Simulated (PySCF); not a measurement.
From PBE0/6-31G* to PBE0/pcSseg-0: the mean 13C shielding of 8 molecules

All runs: PySCF with density fitting, gas phase, non-relativistic, closed shells, each molecule at its own PBE0-D3(BJ)/def2-SVP geometry. Shieldings use GIAOs. All basis functions are spherical. Basis functions per molecule: 96–132 in 6-31G*, 66–92 in pcSseg-0.

Mean 13C shielding (ppm):

| molecule | PBE0/6-31G* | PBE0/pcSseg-0 |
| --- | --- | --- |
| COC(=O)C(C)C | 137.1 | 128.1 |
| C#C/C=C/C=S | 59.1 | 37.6 |
| CCCCC(=O)O | 142.3 | 134.2 |
| O=C(C1CC1)C1CC1 | 151.0 | 144.1 |
| CCCC(=O)OC | 138.8 | ? |
| CC(C)(C)C(=O)O | 137.5 | 128.2 |
| CCCOC(C)=O | 139.1 | 130.7 |
| CC(=O)OC(C)C | 137.2 | 128.1 |

What should PBE0/pcSseg-0 give for `CCCC(=O)OC`?

The basis change moves the other 7 molecules by -10.3 ppm on average (standard deviation 5.0), which puts `CCCC(=O)OC` at 138.8 − 10.3 = 128.5 ppm. A straight line through the pairs, y = 1.160x − 30.94, gives 130.0 ppm. The run gave 130.1 ppm: the mean change misses by 1.6, the line by 0.1 ppm.

Which of the two rules would one have trusted beforehand?

Leaving out each listed molecule in turn and predicting it from the rest, the mean change misses by 3.72 ppm on average and the line by 0.16; so the fitted line, and for `CCCC(=O)OC` it was the closer one.

Is the change the same for all, and does it alter the order of the molecules?

Among the 7 molecules with both values given it runs from -21.5 ppm for `C#C/C=C/C=S` to -6.9 ppm for `O=C(C1CC1)C1CC1`; `CCCC(=O)OC` moves by -8.7 ppm, inside this range. The change is of one sign for all of them. No pair among the 7 changes order.

The figures describe these molecules alone; neither level is taken as the truth.

Wall time of the runs with 10 to 18 atoms in the input: PBE0/pcSseg-0 NMR shielding (8 runs), 3.3 to 12 s each; PBE0/6-31G* NMR shielding (8 runs), 6.7 to 20 s each. They ran on one thread (processor not recorded). This isn't a like-for-like benchmark.
